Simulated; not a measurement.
Results of a calculation; reference values are marked as such.
All-electron atom: Ac3+ in [Hg] 6p5 6d1 (not the ground configuration). Level of theory: scalar-relativistic Kohn-Sham, PBE, spin-unpolarised, spherical densities, finite nucleus; Fermi nuclear charge, rms radius 5.6697 fm (a radial shooting solver on a logarithmic mesh with Libxc functionals).

Unscreened Slater integrals over Kohn-Sham orbitals (cm^-1).

\begin{tabular}{lr}
integral & value \\ \hline
F0(6d,6d) & 73957 \\
F2(6d,6d) & 40172 \\
F4(6d,6d) & 27205 \\
F0(6d,6p) & 84290 \\
F2(6d,6p) & 41276 \\
G1(6d,6p) & 44636 \\
G3(6d,6p) & 28385 \\
F0(6d,6s) & 87914 \\
G2(6d,6s) & 22581 \\
F0(6d,5d) & 93682 \\
F2(6d,5d) & 22149 \\
F4(6d,5d) & 9747.3 \\
G0(6d,5d) & 4238.2 \\
G2(6d,5d) & 5562.0 \\
G4(6d,5d) & 4753.7 \\
F0(6p,6p) & 103780 \\
F2(6p,6p) & 57133 \\
F0(6p,6s) & 112410 \\
G1(6p,6s) & 71102 \\
F0(6p,5d) & 125890 \\
F2(6p,5d) & 42868 \\
G1(6p,5d) & 13458 \\
G3(6p,5d) & 12674 \\
F0(6s,6s) & 124910 \\
F0(6s,5d) & 146640 \\
G2(6s,5d) & 26563 \\
F0(5d,5d) & 205940 \\
F2(5d,5d) & 109300 \\
F4(5d,5d) & 74255 \\
\end{tabular}

Derived for the open shells (J is the average intra-shell exchange parameter used in DFT+U). 6p: J = F2/5 = 11430 cm^-1. 6d: Racah B = F2/49 - 5 F4/441 = 511.4 cm^-1, C = 35 F4/441 = 2159 cm^-1, C/B = 4.22, F4/F2 = 0.677, J = (F2 + F4)/14 = 4813 cm^-1.

Cost: the calculation behind this needed 0.21 s on one thread (processor not recorded).
